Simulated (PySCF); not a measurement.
Electrostatic solvation of a mixed set.

Computed with PySCF at CAM-B3LYP/def2-SVPD, non-relativistic, each on one gas-phase PBE0-D3(BJ)/def2-SVP geometry that isn't relaxed in the solvent. The solvent is an IEF-PCM continuum (Bondi radii, 1.10 Å for H, scaled by 1.2). Only the electrostatic response of the medium enters. Spin–orbit coupling is left out although an atom past zinc is present.

Question: Order them by E(solvent) − E(gas) in acetonitrile (ε = 35.69), most negative first (kcal/mol).
A. `[OH:1][B:2]([OH:3])[B:4]1[O:5][CH2:6][CH2:7][O:8]1` with H–O1–B2–O3 180°, O1–B2–O3–H 0°
B. `[OH:1][B:2]([OH:3])[GeH2:4][CH2:5][GeH3:6]` with H–O1–B2–O3 1°, O1–B2–O3–H 1°, O1–B2–Ge4–C5 28°, B2–Ge4–C5–Ge6 65°
C. `[CH3:1][CH:2]([CH3:3])[AlH-:4]1[Cl+:5][AlH2-:6][Cl+:7]1` with C1–C2–Al4–Cl5 -175°

Answer: A (-9.0), B (-8.3), C (-3.9).

```json
{"SMILES": "OB(O)B1OCCO1", "charge": "0", "ΔE (kcal/mol)": "-9.0", "polarisation term (kcal/mol)": "-10.1", "HOMO shift (eV)": "+0.18", "dipole gas (D)": "2.87", "dipole solvent (D)": "3.64", "atoms": "14", "lowest singlet, gas (eV)": "6.85", "lowest singlet, solvent (eV)": "6.84"}
{"SMILES": "O[B](O)[GeH2][CH2][GeH3]", "charge": "0", "ΔE (kcal/mol)": "-8.3", "polarisation term (kcal/mol)": "-9.8", "HOMO shift (eV)": "+0.07", "dipole gas (D)": "3.17", "dipole solvent (D)": "4.04", "atoms": "15", "lowest singlet, gas (eV)": "6.87", "lowest singlet, solvent (eV)": "6.85"}
{"SMILES": "C[CH](C)[AlH-]1[Cl+][AlH2-][Cl+]1", "charge": "0", "ΔE (kcal/mol)": "-3.9", "polarisation term (kcal/mol)": "-4.4", "HOMO shift (eV)": "+0.28", "dipole gas (D)": "0.93", "dipole solvent (D)": "1.10", "atoms": "17", "lowest singlet, gas (eV)": "6.04", "lowest singlet, solvent (eV)": "6.14"}
```

The polarisation term is half the interaction of the solute with the induced surface charges. Singlets are vertical TDDFT energies (frozen core, non-equilibrium response), the lowest in each medium.

Timing: 6 timed runs behind this (TDDFT CAM-B3LYP/def2-SVPD; inputs of 14 to 17 atoms) needed 41 s to 7.6 min of wall time each (median 2.3 min), on one thread of Arm Neoverse V1 (where recorded). Some hosts were shared, so the times are rough.
